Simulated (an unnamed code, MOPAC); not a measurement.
As7Ga7H20 nanodot, neutral singlet in the gas phase. The geometry has C3v symmetry (within 0.05 Å) and had no frequency check at the DFT level, so a distortion to lower symmetry isn't ruled out.

Cartesian coordinates (Å):
```xyz
34

As    -2.1282     0.6197     0.6197
Ga    -0.8229    -0.8224     2.1223
Ga    -0.8229     2.1223    -0.8224
As     0.6195    -2.1277     0.6199
As     0.6195     0.6199    -2.1277
Ga     2.1220    -0.8227    -0.8227
Ga    -3.7723    -0.7723    -0.7723
As    -2.0495    -2.0496    -2.0496
Ga    -0.7720    -3.7722    -0.7721
Ga    -0.7720    -0.7721    -3.7722
As     0.7323     0.7322     3.4161
As     0.7323     3.4161     0.7322
Ga     2.3045     2.3042     2.3042
As     3.4162     0.7321     0.7321
H     -2.9022     1.5521     1.5521
H     -1.6182    -1.6178     3.2260
H     -1.6182     3.2260    -1.6178
H      1.5521    -2.9015     1.5524
H      1.5521     1.5524    -2.9015
H      3.2256    -1.6182    -1.6182
H     -4.4984     0.2885    -1.6919
H     -4.4984    -1.6919     0.2885
H     -2.9328    -2.9330    -2.9330
H      0.2890    -4.4980    -1.6917
H     -1.6916    -4.4985     0.2886
H      0.2890    -1.6917    -4.4980
H     -1.6916     0.2886    -4.4985
H     -0.0405     1.5722     4.4306
H      1.5720    -0.0410     4.4305
H     -0.0405     4.4306     1.5722
H      1.5720     4.4305    -0.0410
H      3.2128     3.2124     3.2124
H      4.4307    -0.0410     1.5719
H      4.4307     1.5719    -0.0410
```
Charge 0, multiplicity 1.

All levels are single points at this geometry (PBE-D3(BJ)/def2-SVP); Pople sets use spherical d functions. Orbital energies aren't observables, and empty levels follow the basis.

PM6 in MOPAC gives gap (eV) = 7.24.

### Question
Estimate the gap (eV) from each of these levels: PBE-D3(BJ)/def2-SVP in the unnamed code; PBE0-D3(BJ)/def2-SVP in the unnamed code; AM1 in MOPAC; PM3 in MOPAC; PM7 in MOPAC.

### Answer

| level | gap (eV) |
|---|---|
| PBE-D3(BJ)/def2-SVP in the unnamed code | 3.63 |
| PBE0-D3(BJ)/def2-SVP in the unnamed code | 5.35 |
| AM1 in MOPAC | 4.60 |
| PM3 in MOPAC | 4.65 |
| PM7 in MOPAC | 6.14 |
